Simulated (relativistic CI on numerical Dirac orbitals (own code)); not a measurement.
Pa⁸⁵⁺: computed level list

Computed by Dirac-Coulomb-Breit CI, separate exchange-only KLI orbitals for each configuration, a model potential for QED, unscaled Slater integrals (own radial code, finite nucleus).

CI space (outside the closed core 1s2): 2s²2p², 2s2p³, 2p⁴, 2s²2p3s, 2p³3s, 2s²2p3p, 2p³3p, 2s²2p3d, 2p³3d, 2s2p²3s, 2s2p²3p, 2s2p²3d, 2s²2p4s, 2s²2p4p, 2s²2p4d, 2s²2p4f. Levels of other configurations are missing.

| No. | Configuration | Term | J | E (eV) | % | Next component (%) | Landé g |
| --- | --- | --- | --- | --- | --- | --- | --- |
| 41 | 2s²2p3s | ³P° | 2 | 21096.2 | 99 | 1 2p³3s ³P° | 1.450 |
| 42 | 2s²2p3s | ¹P° | 1 | 21108.6 | 66 | 33 ³P° | 1.103 |
| 43 | 2s²2p3p | ³P | 1 | 21248.4 | 49 | 28 ³S | 1.434 |
| 44 | 2s²2p3p | ³D | 2 | 21249.0 | 48 | 33 ¹D | 1.121 |
| 45 | 2s2p²(3P)<4P>3s | ⁵P | 2 | 21387.2 | 83 | 8 ³P | 1.697 |
| 46 | 2s2p²(3P)<4P>3s | ³P | 1 | 21427.3 | 63 | 21 ⁵P | 1.518 |
| 47 | 2s2p²(1D)<2D>3s | ³D | 3 | 21429.3 | 65 | 35 ⁵P | 1.389 |
| 48 | 2s2p²(3P)<4P>3s | ³P | 2 | 21467.5 | 37 | 37 ³D | 1.177 |
| 49 | 2s2p²(3P)<4P>3p | ⁵P° | 1 | 21517.7 | 39 | 30 ⁵D° | 1.830 |
| 50 | 2s2p²(3P)<4P>3p | ⁵D° | 2 | 21529.3 | 45 | 27 ³D° | 1.297 |
| 51 | 2s2p²(1D)<2D>3s | ³D | 1 | 21545.3 | 48 | 44 ¹P | 0.794 |
| 52 | 2s2p²(3P)<2P>3s | ³P | 0 | 21545.6 | 100 |  |  |
| 53 | 2s2p²(3P)<2P>3s | ³P | 1 | 21558.0 | 75 | 14 ⁵P | 1.508 |
| 54 | 2s2p²(1D)<2D>3s | ¹D | 2 | 21559.4 | 40 | 37 ³P | 1.174 |
| 55 | 2s2p²(3P)<4P>3p | ³D° | 3 | 21560.4 | 32 | 29 ³F° | 1.168 |
| 56 | 2s2p²(1D)<2D>3p | ³P° | 2 | 21624.7 | 44 | 16 ³D° | 1.419 |
| 57 | 2s2p²(3P)<2P>3p | ³P° | 0 | 21664.3 | 50 | 27 ⁵D° |  |
| 58 | 2s2p²(3P)<2P>3p | ³D° | 1 | 21664.5 | 58 | 15 ³P° | 0.877 |
| 59 | 2s2p²(1D)<2D>3p | ³F° | 2 | 21666.2 | 44 | 24 ³D° | 0.893 |
| 60 | 2s2p²(3P)<2P>3p | ¹P° | 1 | 21741.3 | 29 | 28 ³D° | 1.112 |
| 61 | 2p³(2P°)3s | ³P° | 2 | 21971.3 | 49 | 23 ⁵S° | 1.455 |
| 62 | 2p³(2P°)3s | ¹P° | 1 | 21984.7 | 32 | 27 ³D° | 1.111 |
| 63 | 2p³(2P°)3p | ³D | 2 | 22093.5 | 25 | 21 ¹D | 1.123 |
| 64 | 2p³(2P°)3p | ³P | 1 | 22093.5 | 32 | 19 ⁵P | 1.442 |
| 65 | 2s²2p3p | ³D | 3 | 22349.3 | 99 | 1 2p³3p ³D | 1.293 |
| 66 | 2s²2p3p | ¹P | 1 | 22350.6 | 55 | 37 ³S | 1.299 |
| 67 | 2s²2p3p | ³P | 2 | 22391.3 | 65 | 34 ¹D | 1.290 |
| 68 | 2s²2p3p | ¹S | 0 | 22428.6 | 66 | 33 ³P |  |
| 69 | 2s²2p3d | ³D° | 2 | 22463.9 | 51 | 22 ¹D° | 1.016 |
| 70 | 2s²2p3d | ³F° | 3 | 22473.5 | 53 | 36 ¹F° | 1.036 |
| 71 | 2s²2p3d | ³P° | 1 | 22479.8 | 54 | 39 ³D° | 1.039 |
| 72 | 2s²2p3d | ³P° | 0 | 22488.5 | 99 | 1 2p³3d ³P° |  |
| 73 | 2s2p²(3P)<4P>3p | ⁵D° | 3 | 22642.9 | 50 | 32 ⁵P° | 1.465 |
| 74 | 2s2p²3p | ³P° | 1 | 22657.3 | 28 | 26 ⁵P° | 1.548 |
| 75 | 2s2p²(3P)<4P>3p | ³D° | 2 | 22677.2 | 46 | 16 ⁵P° | 1.371 |
| 76 | 2s2p²(1D)<2D>3p | ³F° | 4 | 22680.7 | 59 | 32 ⁵D° | 1.280 |
| 77 | 2s2p²(3P)<4P>3p | ³P° | 0 | 22698.5 | 78 | 14 ⁵D° |  |
| 78 | 2s2p²(1D)<2D>3p | ³P° | 2 | 22706.0 | 49 | 19 ¹D° | 1.374 |
| 79 | 2s2p²(1D)<2D>3p | ³D° | 3 | 22721.0 | 54 | 23 ¹F° | 1.252 |
| 80 | 2s²2p3d | ³F° | 4 | 22724.7 | 90 | 6 2s2p²3p ³F° | 1.221 |
| 81 | 2s2p²(1D)<2D>3p | ¹P° | 1 | 22726.5 | 42 | 21 ³D° | 1.072 |
| 82 | 2s²2p3d | ¹D° | 2 | 22737.2 | 43 | 41 ³P° | 1.192 |
| 83 | 2s2p²(3P)<4P>3d | ⁵F | 2 | 22748.7 | 43 | 18 ³P | 1.128 |
| 84 | 2s2p²(3P)<4P>3d | ⁵D | 1 | 22754.5 | 46 | 22 ⁵F | 1.130 |
| 85 | 2s²2p3d | ³D° | 3 | 22756.9 | 62 | 29 ¹F° | 1.189 |
| 86 | 2s2p²(3P)<4P>3d | ⁵D | 0 | 22759.4 | 81 | 17 ³P |  |
| 87 | 2s2p²(3P)<4P>3d | ⁵F | 3 | 22759.9 | 45 | 28 ³F | 1.122 |
| 88 | 2s²2p3d | ¹P° | 1 | 22774.2 | 58 | 27 ³P° | 1.098 |
| 89 | 2s2p²(1D)<2D>3d | ³G | 4 | 22795.0 | 34 | 27 ³F | 1.097 |
| 90 | 2s2p²(3P)<2P>3p | ³D° | 2 | 22800.4 | 37 | 31 ³P° | 1.335 |
| 91 | 2s2p²(3P)<2P>3p | ³D° | 3 | 22803.1 | 46 | 32 ³F° | 1.155 |
| 92 | 2s2p²(3P)<4P>3d | ³D | 3 | 22804.5 | 34 | 28 ³F | 1.204 |
| 93 | 2s2p²(1D)<2D>3d | ³D | 2 | 22814.1 | 35 | 22 ³P | 1.274 |
| 94 | 2s2p²(1D)<2D>3p | ³P° | 0 | 22821.7 | 79 | 20 ¹S° |  |
| 95 | 2s2p²(3P)<2P>3p | ¹D° | 2 | 22826.2 | 43 | 29 ³D° | 1.079 |
| 96 | 2s2p²(1D)<2D>3d | ³P | 1 | 22827.1 | 34 | 29 ⁵P | 1.683 |
| 97 | 2s2p²(3P)<2P>3p | ³S° | 1 | 22828.8 | 34 | 30 ³P° | 1.366 |
| 98 | 2s2p²(1D)<2D>3p | ³P° | 1 | 22837.0 | 48 | 27 ¹P° | 1.159 |
| 99 | 2s2p²(3P)<2P>3d | ³F | 2 | 22892.7 | 68 | 9 ³P | 0.823 |
| 100 | 2s2p²(1D)<2D>3d | ³G | 3 | 22895.6 | 48 | 25 ¹F | 0.869 |
| 101 | 2s2p²(3P)<2P>3d | ³D | 1 | 22903.7 | 38 | 23 ¹P | 0.660 |
| 102 | 2s2p²(1D)<2D>3d | ³D | 1 | 22924.3 | 48 | 22 ¹P | 0.893 |
| 103 | 2s2p²(1D)<2D>3d | ³F | 2 | 22924.4 | 31 | 28 ¹D | 0.965 |
| 104 | 2s2p²(1D)<2D>3d | ³P | 0 | 22936.5 | 78 | 22 ¹S |  |
| 105 | 2s2p²(3P)<4P>3d | ⁵D | 4 | 23006.8 | 44 | 37 ⁵F | 1.352 |
| 106 | 2s2p²(3P)<4P>3d | ³P | 2 | 23040.4 | 28 | 22 ³F | 1.301 |
| 107 | 2s2p²(3P)<4P>3d | ³F | 3 | 23044.5 | 39 | 33 ⁵P | 1.295 |
| 108 | 2s2p²(1D)<2D>3d | ³G | 5 | 23049.7 | 65 | 35 ⁵F | 1.226 |
| 109 | 2s2p²(3P)<4P>3d | ³D | 1 | 23068.9 | 45 | 27 ³P | 1.056 |
| 110 | 2s2p²(1D)<2D>3d | ³D | 3 | 23081.9 | 58 | 20 ¹F | 1.231 |

Energies count from the lowest computed level; ° marks odd parity. Percentages are summed over parent terms; the parents shown are those of the largest component, closed shells are left out there, and <> holds an intermediate term.

The mean weight of the leading LS term, summed over parents, in these 70 levels is 53 %, and that of the leading jj configuration (from the same eigenvectors) 99 %, so jj coupling describes them better and the LS labels are nominal.

At this charge energies of transitions that change n are usually good to better than 1 %, and those within a shell (Δn = 0) to a few per cent.

LS names give the leading component of a level, which can be under half, so a name can repeat, a term be missing and a line seem to break the LS rules.

Timing: the run behind this took 1.7 s of wall time on one thread (processor not recorded).
